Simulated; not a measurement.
The gradient vanishes at this geometry of CH2OSi (point group C1).

```xyz
5

C      0.1243     0.1143     0.2264
O     -1.0295     0.5163    -0.3285
Si     1.5192    -0.2323     1.1195
H     -1.6262    -0.2477    -0.4476
H      1.0122    -0.1507    -0.5699
```
Charge 0, spin multiplicity 1.

Q: A frequency calculation with PBE/def2-TZVP, restricted as run follows. What does it show?

A: Minimum. Modes (cm⁻¹): 216, 354, 386, 670, 1154, 1188, 1456, 2113, 3604. Another start of this set ends 163.3 kJ/mol lower at this level (bonds 2 C–H, 1 C–O, 1 C–Si, 1 O–Si; Cs).
